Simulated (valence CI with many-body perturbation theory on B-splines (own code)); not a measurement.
Results of a calculation; reference values are marked as such.
**Ac18+: what each term of the Hamiltonian does**

Method: configuration interaction combined with many-body perturbation theory (CI+MBPT): three valence electrons over a frozen Dirac-Fock core [Xe] 4f14, a basis of 9 s, 9 p, 10 d, 8 f, 5 g, 3 h, 1 i functions for each j, with the one-electron correlation potential Σ1, the two-electron term Σ2, the three-electron term Σ3, Breit, model QED; selected CI, second order for the rest (own B-spline code, finite nucleus).

No measured spectrum was set against this ion. As an estimate, terms of the open shell hold to 2 to 4 % of their energy, and close levels can change places. The list stops below the first excitations out of the core. Only levels of the ground parity were solved; by the run's estimate the other parity begins above the list, which can be wrong where configurations are misplaced.

Each rung adds one term. CI alone is the Dirac-Coulomb CI over the frozen core; QED comes last and gives the full result, which names the levels. Energies are above (5d3/2^3) J=3/2 on the same rung, in eV.

Levels are named by their leading jj configuration (3d3/2^4 stands for four electrons in 3d with j = 3/2), which in mixed levels can hold well under half, so a name can repeat and another be missing. Letters in brackets count levels of one name in rising energy.

```tsv
Level	CI alone	Σ1	Σ2	Σ3	Breit	QED	Full
(5d3/2^2 5d5/2) J=5/2 [a]	6.261	+0.1346	+0.0314	+0.0106	-0.1285	+0.0201	6.329
(5d3/2^2 5d5/2) J=3/2	7.564	+0.1292	-0.0098	+0.0234	-0.1193	+0.0192	7.606
(5d3/2^2 5d5/2) J=7/2	8.297	+0.1458	-0.0690	-0.0045	-0.1429	+0.0212	8.247
(5d3/2^2 5d5/2) J=9/2	8.641	+0.1403	-0.1588	+0.0008	-0.1410	+0.0201	8.503
(5d3/2^2 5d5/2) J=1/2	8.562	+0.1339	-0.0326	+0.0210	-0.1250	+0.0198	8.580
(5d3/2^2 5d5/2) J=5/2 [b]	12.538	+0.1615	-0.0744	-0.0206	-0.1468	+0.0234	12.481
(5d3/2 5d5/2^2) J=7/2 [a]	14.509	+0.2659	+0.0378	-0.0009	-0.2536	+0.0397	14.598
(5d3/2 5d5/2^2) J=9/2	15.380	+0.2760	-0.0389	+0.0117	-0.2687	+0.0408	15.401
(5d3/2 5d5/2^2) J=3/2 [a]	16.139	+0.2703	+0.1149	-0.0140	-0.2503	+0.0403	16.301
(5d3/2 5d5/2^2) J=1/2	16.648	+0.2734	+0.0901	+0.0232	-0.2540	+0.0407	16.821
(5d3/2 5d5/2^2) J=11/2	17.511	+0.2794	-0.2163	+0.0009	-0.2743	+0.0407	17.341
(5d3/2 5d5/2^2) J=5/2 [a]	17.514	+0.2567	-0.1189	-0.0419	-0.2388	+0.0381	17.409
(5d3/2 5d5/2^2) J=5/2 [b]	18.646	+0.2824	-0.0326	-0.0364	-0.2625	+0.0414	18.638
(5d3/2 5d5/2^2) J=7/2 [b]	19.186	+0.2748	-0.1816	-0.0275	-0.2597	+0.0402	19.032
(5d3/2 5d5/2^2) J=3/2 [b]	22.055	+0.3055	+0.1981	-0.0283	-0.2738	+0.0445	22.301
(5d5/2^3) J=9/2	23.392	+0.4095	+0.0659	-0.0088	-0.3909	+0.0610	23.529
(5d5/2^3) J=3/2	26.307	+0.3875	+0.0216	-0.0473	-0.3607	+0.0579	26.366
(5d5/2^3) J=5/2	28.074	+0.4023	+0.2172	-0.0596	-0.3711	+0.0597	28.322
```

The middle columns are the shifts that each term adds.

How does the ionisation energy move along the ladder, and which term matters most?

CI alone 414.25, + Σ1 416.40, + Σ2 417.46, + Σ3 417.47, + Breit 417.23, + QED 417.28 eV. The largest step is Σ1, 2.15 eV. NIST lists 416 ± 3 eV (theoretical).

Run time: the run behind this took 71 s on one thread of Arm Neoverse V2. The host was shared with other jobs.
